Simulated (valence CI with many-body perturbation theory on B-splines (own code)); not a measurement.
**Bh58+: E2, M1 decay**

Level of theory: relativistic CI+MBPT: three valence electrons over a frozen Dirac-Fock core [Kr] 4d10, a basis of 7 s, 7 p, 7 d, 7 f, 4 g, 2 h functions for each j, with the one-electron correlation potential Σ1 (screened to all orders), the two-electron term Σ2, the three-electron term Σ3, Breit, model QED; selected single and double excitations, second order for the rest, scaled by the run's own slope (own B-spline code, finite nucleus).

No measured spectrum was set against this ion. As an estimate, large intervals hold to a few tenths of a per cent, small ones and those within an open d or f shell to about a per cent. The list stops below the first excitations out of the core. The start configuration was taken from a lighter ion of the sequence.

Lines 1 to 50 of 120 in falling wavelength, among levels below 2495800 cm⁻¹, chosen from the decays that carry over 1 % of a level's rate. Wavelengths and rates use the calculated energies. Electric multipoles are in the length gauge, E1 and E2 with the static RPA response of the core. Weak lines are less certain than strong ones. Lines between different terms over intervals too small for the method are left out, as are lines whose strength nearly cancels. The highest levels of a list are the least certain. Branching is blank where the lifetime is uncertain.

Levels are named by their leading jj configuration (3d3/2^4 stands for four electrons in 3d with j = 3/2), which in mixed levels can hold well under half, so a name can repeat and another be missing. Letters in brackets count levels of one name in rising energy.

```tsv
λ vac (Å)	Upper	Lower	Type	A (s⁻¹)	Branch %
3261	(4f5/2^2 4f7/2) J=9/2 [b]	(4f5/2^2 4f7/2) J=11/2 [b]	M1	1.81e+02	1.9
2903	(4f5/2^2 4f7/2) J=15/2	(4f5/2^2 4f7/2) J=13/2	M1	2.83e+02	100.0
2002	(4f5/2^3) J=5/2	(4f5/2^3) J=3/2	M1	4.09e+01	92.3
1841	(4f5/2^2 4f7/2) J=9/2 [b]	(4f5/2^2 4f7/2) J=7/2 [b]	M1	1.62e+03	17.2
1717	(4f5/2^2 4f7/2) J=3/2 [b]	(4f5/2^2 4f7/2) J=3/2 [a]	M1	1.50e+03	1.3
1545	(4f5/2^2 4f7/2) J=11/2 [b]	(4f5/2^2 4f7/2) J=13/2	M1	4.18e+02	2.7
1493	(4f5/2^2 4f7/2) J=13/2	(4f5/2^2 4f7/2) J=11/2 [a]	M1	3.59e+03	99.2
1071	(4f5/2^2 4f7/2) J=11/2 [b]	(4f5/2^2 4f7/2) J=9/2 [a]	M1	1.05e+03	6.9
853.7	(4f5/2^2 4f7/2) J=7/2 [c]	(4f5/2^2 4f7/2) J=9/2 [b]	M1	2.56e+03	3.7
806.0	(4f5/2^2 4f7/2) J=9/2 [b]	(4f5/2^2 4f7/2) J=9/2 [a]	M1	1.91e+03	20.3
793.5	(4f5/2^3) J=5/2	(4f5/2^3) J=9/2	E2	3.39e+00	7.6
759.3	(4f5/2^2 4f7/2) J=11/2 [b]	(4f5/2^2 4f7/2) J=11/2 [a]	M1	1.11e+03	7.3
744.7	(4f5/2 4f7/2^2) J=9/2 [c]	(4f5/2 4f7/2^2) J=7/2 [a]	M1	2.82e+03	
661.7	(4f5/2^2 4f7/2) J=7/2 [c]	(4f5/2^2 4f7/2) J=5/2 [b]	M1	1.64e+04	23.6
619.0	(4f5/2 4f7/2^2) J=5/2 [c]	(4f5/2 4f7/2^2) J=5/2 [b]	M1	1.00e+04	2.2
618.0	(4f5/2 4f7/2^2) J=7/2 [c]	(4f5/2 4f7/2^2) J=7/2 [a]	M1	6.11e+03	2.2
615.9	(4f5/2^2 4f7/2) J=9/2 [b]	(4f5/2^2 4f7/2) J=11/2 [a]	M1	3.96e+02	4.2
583.2	(4f5/2^2 4f7/2) J=7/2 [c]	(4f5/2^2 4f7/2) J=7/2 [b]	M1	1.67e+03	2.4
577.0	(4f5/2 4f7/2^2) J=7/2 [b]	(4f5/2^2 4f7/2) J=7/2 [c]	M1	5.73e+04	12.8
572.5	(4f5/2 4f7/2^2) J=5/2 [c]	(4f5/2 4f7/2^2) J=3/2 [b]	M1	2.80e+04	6.2
530.7	(4f7/2^3) J=15/2	(4f5/2 4f7/2^2) J=17/2	M1	9.30e+03	1.2
497.5	(4f5/2 4f7/2^2) J=9/2 [c]	(4f5/2^2 4f7/2) J=7/2 [c]	M1	1.47e+04	
488.2	(4f5/2^2 4f7/2) J=5/2 [a]	(4f5/2^3) J=5/2	M1	2.58e+04	9.0
481.7	(4f5/2^2 4f7/2) J=7/2 [c]	(4f5/2^2 4f7/2) J=7/2 [a]	M1	1.54e+03	2.2
481.2	(4f5/2^2 4f7/2) J=3/2 [a]	(4f5/2^3) J=5/2	M1	1.64e+04	6.1
480.1	(4f5/2^2 4f7/2) J=7/2 [a]	(4f5/2^3) J=5/2	M1	8.15e+03	9.9
473.8	(4f5/2^2 4f7/2) J=7/2 [c]	(4f5/2^2 4f7/2) J=5/2 [a]	M1	1.26e+04	18.1
471.7	(4f5/2 4f7/2^2) J=11/2 [a]	(4f5/2^2 4f7/2) J=11/2 [b]	M1	2.02e+04	
456.8	(4f5/2 4f7/2^2) J=9/2 [b]	(4f5/2^2 4f7/2) J=9/2 [b]	M1	9.45e+04	16.2
444.9	(4f5/2 4f7/2^2) J=13/2 [a]	(4f5/2^2 4f7/2) J=13/2	M1	7.13e+04	8.9
439.7	(4f5/2 4f7/2^2) J=3/2 [a]	(4f5/2^2 4f7/2) J=3/2 [b]	M1	1.16e+04	1.9
437.5	(4f5/2 4f7/2^2) J=7/2 [c]	(4f5/2^2 4f7/2) J=7/2 [c]	M1	6.66e+04	23.8
437.2	(4f5/2 4f7/2^2) J=3/2 [a]	(4f5/2^2 4f7/2) J=5/2 [b]	M1	3.54e+04	5.7
419.8	(4f5/2 4f7/2^2) J=7/2 [a]	(4f5/2^2 4f7/2) J=7/2 [b]	M1	4.65e+04	7.7
419.6	(4f5/2 4f7/2^2) J=11/2 [b]	(4f5/2^2 4f7/2) J=9/2 [b]	M1	7.06e+04	
415.5	(4f5/2 4f7/2^2) J=15/2	(4f5/2^2 4f7/2) J=15/2	M1	1.70e+05	
409.1	(4f5/2^2 4f7/2) J=7/2 [b]	(4f5/2^3) J=5/2	M1	3.41e+05	97.8
399.0	(4f5/2 4f7/2^2) J=5/2 [a]	(4f5/2^2 4f7/2) J=3/2 [b]	M1	3.85e+04	9.9
392.5	(4f5/2^2 4f7/2) J=5/2 [a]	(4f5/2^3) J=3/2	M1	2.59e+05	90.9
389.6	(4f7/2^3) J=9/2	(4f5/2 4f7/2^2) J=9/2 [b]	M1	4.31e+04	5.2
388.0	(4f5/2^2 4f7/2) J=3/2 [a]	(4f5/2^3) J=3/2	M1	2.51e+05	93.9
384.4	(4f7/2^3) J=15/2	(4f5/2 4f7/2^2) J=15/2	M1	2.16e+05	26.8
384.2	(4f5/2 4f7/2^2) J=9/2 [a]	(4f5/2^2 4f7/2) J=7/2 [a]	M1	1.48e+05	22.2
381.1	(4f5/2^2 4f7/2) J=11/2 [a]	(4f5/2^3) J=9/2	M1	5.12e+05	100.0
379.4	(4f7/2^3) J=11/2	(4f5/2 4f7/2^2) J=11/2 [b]	M1	1.68e+05	19.9
377.7	(4f5/2^2 4f7/2) J=5/2 [b]	(4f5/2^3) J=5/2	M1	1.97e+05	60.1
375.9	(4f5/2^2 4f7/2) J=3/2 [b]	(4f5/2^3) J=5/2	M1	1.12e+05	95.0
371.7	(4f5/2 4f7/2^2) J=11/2 [b]	(4f5/2^2 4f7/2) J=11/2 [b]	M1	2.09e+05	
370.4	(4f5/2 4f7/2^2) J=1/2	(4f5/2^2 4f7/2) J=3/2 [b]	M1	3.17e+05	82.3
369.2	(4f5/2 4f7/2^2) J=1/2	(4f5/2^2 4f7/2) J=1/2	M1	4.01e+04	10.4
```

The run behind this took 55 s of wall time on one thread of Intel Xeon at 2.3 GHz. The host was shared with other jobs, which can slow a run.
